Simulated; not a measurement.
Species: neutral darmstadtium. Configuration: [Rn] 5f14 6d8.5 7s1 7p0.5 (fractional occupations, a model configuration). All-electron calculation, scalar-relativistic Kohn-Sham, SCAN, spin-unpolarised, spherical densities, finite nucleus; meta-GGA in the generalised Kohn-Sham scheme; Fermi nuclear charge, rms radius 6.05 fm (estimated from 0.836 A^(1/3) + 0.57 fm). Program: a radial shooting solver on a logarithmic mesh with Libxc functionals.

Local quantities along the radius. ELF = 1/(1 + alpha^2) is the electron localisation function; alpha = (tau - tau_W)/tau_unif compares the Pauli kinetic energy density with that of the uniform gas. tau is taken from the large components.

r (bohr),ELF,alpha
0.001053,1.000,0.01897
0.001473,0.999,0.02591
0.002045,0.999,0.03753
0.002862,0.996,0.05994
0.004005,0.989,0.1075
0.00556,0.955,0.2172
0.00778,0.798,0.5026
0.0108,0.462,1.079
0.01511,0.341,1.391
0.02115,0.568,0.8719
0.02936,0.752,0.5743
0.04108,0.613,0.7941
0.05703,0.348,1.369
0.0798,0.598,0.8198
0.1117,0.640,0.7507
0.155,0.335,1.408
0.2169,0.667,0.7072
0.3035,0.527,0.9473
0.4214,0.367,1.314
0.5897,0.649,0.7349
0.8186,0.454,1.097
1.145,0.510,0.9796
1.603,0.499,1.002
2.225,0.388,1.256
3.114,0.237,1.792
4.357,0.063,3.869
6.048,0.019,7.142
8.464,0.013,8.621
11.75,0.002,21.32
16.44,0.000,123.2

On this mesh the ELF has minima near r = 0.015, 0.057, 0.16, 0.36, 0.97 bohr, which separate the shells, and maxima near 0.029 (0.75), 0.094 (0.69), 0.26 (0.70), 0.59 (0.65), 1.4 (0.54).

Cost: the run behind this took 0.18 s of wall time on one thread (processor not recorded).
